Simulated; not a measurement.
A set of 12 reactions (ligand exchange), with CCSD(T)/CBS values in kJ/mol:

```json
{"reaction": "`C[O][Sn]([OH])([F])[F]` + NH₃ → `C[O][Sn]([NH2])([F])[F]` + H₂O", "ΔE": "7.5"}
{"reaction": "`[SiH3][C@H]1[O][Ge@@H]1[Cl]` + `OCS` → `[SiH3]OCS` + `[Cl][GeH]1[CH2][O]1`", "ΔE": "-86.4"}
{"reaction": "`C[O][AlH][SH]` + `NCF` → `FC[NH][AlH][SH]` + CH₃OH", "ΔE": "48.2"}
{"reaction": "`PP` + `N[SiH2]F` → `F[SiH2]NP` + PH₃", "ΔE": "23.7"}
{"reaction": "`C[CH2][In]([F])[CH2]C` + H–F → `C[CH2][In]([F])[F]` + `CC`", "ΔE": "-81.5"}
{"reaction": "`C[SiH](O)P` + `OCS` → `OCSP` + `C[SiH2]O`", "ΔE": "6.0"}
{"reaction": "`CC/C=C/[SiH3]` + `[OH][Sc]([Cl])[Cl]` → `[SiH3][O][Sc]([Cl])[Cl]` + `C=CCC`", "ΔE": "-107.3"}
{"reaction": "`[AlH2][SiH2][SiH2][GaH2]` + NH₃ → `N[SiH2][GaH2]` + `[AlH2][SiH3]`", "ΔE": "-7.8"}
{"reaction": "`[F][Ti]([SH])([Cl])[Cl]` + HCl → `[F][Ti]([Cl])([Cl])[Cl]` + H₂S", "ΔE": "-52.2"}
{"reaction": "`FB1CC1[SiH3]` + `CB(O)S` → `CB(S)O[SiH3]` + `FB1CC1`", "ΔE": "-68.3"}
{"reaction": "`O[SiH](S)Cl` + NH₃ → `N[SiH](S)Cl` + H₂O", "ΔE": "37.3"}
{"reaction": "`C[NH][In]([CH3])[Cl]` + HCl → `[CH3][In]([Cl])[Cl]` + CH₃NH₂", "ΔE": "-103.9"}
```

Program: an electronic-structure code. Geometries: PBE0-D4/def2-TZVP. ΔE: electronic, gas phase. CCSD(T)/CBS adds triple-zeta CCSD(T) − MP2 to the extrapolated MP2 energy (def2 sets, frozen cores). This one scheme is used for every species. DFT in def2-TZVPP. B3LYP here is the variant with VWN-RPA as its local correlation; programs differ in this. Elements past krypton have def2 core potentials. For Ga, Ge, In, Sc, Sn, Ti outer-core shells are correlated without core-valence functions, which leaves a few kJ/mol of doubt a bond. Scalar relativity is left out up to krypton. Each species was taken in one conformer, which may not be the lowest.

Question: Give the mean, mean absolute and largest difference (level minus CCSD(T)/CBS, kJ/mol) for: PBE0-D4, B3LYP-D4, ωB97X-V, ωB97M-V, B2PLYP, PBE, r2SCAN, MP2/def2-TZVPP, CCSD/def2-TZVPP, CCSD(T)/def2-TZVPP, MP2/def2-QZVPP, SCS-MP2/def2-QZVPP, HF/CBS(def2), MP2/CBS(def2). (Estimate.)

Answer: The calculation gave: 
```csv
level,mean,mean absolute,largest
PBE0-D4,2.3,4.9,12.2
B3LYP-D4,-2.6,4.5,-13.4
ωB97X-V,-2.3,4.7,-15.4
ωB97M-V,-2.0,4.1,-9.4
B2PLYP,-3.0,5.2,-15.4
PBE,3.8,7.0,15.6
r2SCAN,0.0,5.6,-15.5
MP2/def2-TZVPP,0.5,2.2,6.8
CCSD/def2-TZVPP,-1.5,2.8,-5.6
CCSD(T)/def2-TZVPP,0.4,1.3,-3.4
MP2/def2-QZVPP,0.0,1.6,5.4
SCS-MP2/def2-QZVPP,-2.9,3.9,-10.8
HF/CBS(def2),-14.7,18.4,-39.2
MP2/CBS(def2),0.2,1.7,5.7
```

The largest T1 diagnostic in the set is 0.026, for `[F][Ti]([SH])([Cl])[Cl]` (customary mark 0.02).

CCSD(T)/CBS is a level of theory with its own doubt, and the functionals carry their triple-zeta basis error, so these figures describe this set and don't rank the functionals.

Wall-clock times of runs on species here (2 to 16 atoms): PBE0-D4/def2-TZVPP single point (43 runs), 0.15 to 7.5 s each on 2 to 4 threads, plus one NVIDIA H100 GPU for 2 of the runs; wB97X-V/def2-TZVPP single point (43 runs), 0.4 to 16 s each on 2 to 4 threads, plus one NVIDIA H100 GPU for 2 of the runs; MP2/def2-QZVPP single point (32 runs), 3.2 to 49 s each on 2 to 4 threads, plus one NVIDIA H100 GPU for 4 of the runs; PBE0-D4/def2-TZVP vibrational analysis (37 runs), 0.8 s to 4.5 min each on 2 to 4 threads, plus one NVIDIA H100 GPU for 3 of the runs. They ran on various AMD EPYC, Arm Neoverse and Intel Xeon processors (where recorded). Some hosts and some GPUs were shared, and the program was a development build.
